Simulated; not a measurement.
Results of a calculation; reference values are marked as such.
All-electron atom: Ac3+ in [Rn]. Code: a radial shooting solver on a logarithmic mesh with Libxc functionals. Model: non-relativistic Kohn-Sham, r2SCAN, spin-polarised, spherical densities, point nucleus; meta-GGA in the generalised Kohn-Sham scheme; relativity is left out, which matters for an element this heavy.

Unscreened Slater integrals over Kohn-Sham orbitals (hartree). They are taken over the spin-up orbitals.

F0(6p,6p): 0.45454
F2(6p,6p): 0.25139
F0(6p,6s): 0.47628
G1(6p,6s): 0.32890
F0(6p,5d): 0.55435
F2(6p,5d): 0.17916
G1(6p,5d): 0.049144
G3(6p,5d): 0.048382
F0(6s,6s): 0.50282
F0(6s,5d): 0.60368
G2(6s,5d): 0.070517
F0(5d,5d): 0.94574
F2(5d,5d): 0.50327
F4(5d,5d): 0.34260

The calculation behind this needed 0.28 s (wall time) on one thread (processor not recorded).
